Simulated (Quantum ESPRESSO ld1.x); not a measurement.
Cf, configuration [Rn] 5f10 7s2.

All-electron calculation, scalar-relativistic Kohn-Sham, Wu-Cohen GGA, spin-unpolarised, spherical densities, point nucleus. Program: ld1.x of Quantum ESPRESSO 7.5.

Energy parts (Ry):
| part | energy |
|---|---|
| total | -65887.648 |
| kinetic | 80028.693 |
| electron-nucleus | -169151.887 |
| Hartree | 24292.280 |
| exchange-correlation | -1056.733 |

Orbitals (lengths in bohr, moments of r in powers of bohr; <r^-3> diverges for s and p1/2; r(90%) holds 90 % of the orbital's charge):
| orbital | occ. | eigenvalue (Ry) | r(90%) | <r^2> | <1/r> | <r^-3> |
|---|---|---|---|---|---|---|
| 1s | 2 | -9983.02 | 0.0231 | 0.0002169 | 139.0 | - |
| 2s | 2 | -1913.08 | 0.0814 | 0.003216 | 32.75 | - |
| 2p | 6 | -1548.38 | 0.0809 | 0.002992 | 26.21 | 62540 |
| 3s | 2 | -492.556 | 0.197 | 0.02064 | 11.98 | - |
| 3p | 6 | -392.926 | 0.210 | 0.02279 | 10.16 | 15560 |
| 3d | 10 | -315.469 | 0.198 | 0.01909 | 9.355 | 1622 |
| 4s | 2 | -129.966 | 0.412 | 0.09397 | 5.243 | - |
| 4p | 6 | -97.5504 | 0.453 | 0.1119 | 4.520 | 4230 |
| 4d | 10 | -68.0657 | 0.479 | 0.1212 | 4.079 | 407.1 |
| 4f | 14 | -37.8662 | 0.485 | 0.1159 | 3.741 | 93.35 |
| 5s | 2 | -29.5878 | 0.829 | 0.3872 | 2.414 | - |
| 5p | 6 | -19.2715 | 0.947 | 0.4992 | 2.055 | 1074 |
| 5d | 10 | -9.29149 | 1.12 | 0.6788 | 1.722 | 86.21 |
| 5f | 10 | -0.29900 | 1.97 | 1.842 | 1.132 | 9.583 |
| 6s | 2 | -4.14074 | 1.85 | 1.893 | 1.019 | - |
| 6p | 6 | -1.77661 | 2.42 | 3.120 | 0.7785 | 157.5 |
| 7s | 2 | -0.29398 | 5.78 | 17.34 | 0.3194 | - |

The highest occupied level is 7s at -4.000 eV. The density falls to 0.001 e/bohr^3 at r = 5.06 bohr. For comparison, the ionisation energy in NIST's Atomic Spectra Database is 6.282 eV (measured). In exact Kohn-Sham theory the highest level is minus the ionisation energy, but local and semilocal functionals leave it too shallow, through self-interaction and a potential that decays too fast; potentials with the right tail come closer.

Beside tabulated values, note that spin-unpolarised runs miss the spin-polarisation part of the exchange energy of open shells, and scalar-relativistic runs lack spin-orbit coupling.

Cost: the calculation behind this took 0.86 s of wall time on one thread (processor not recorded).
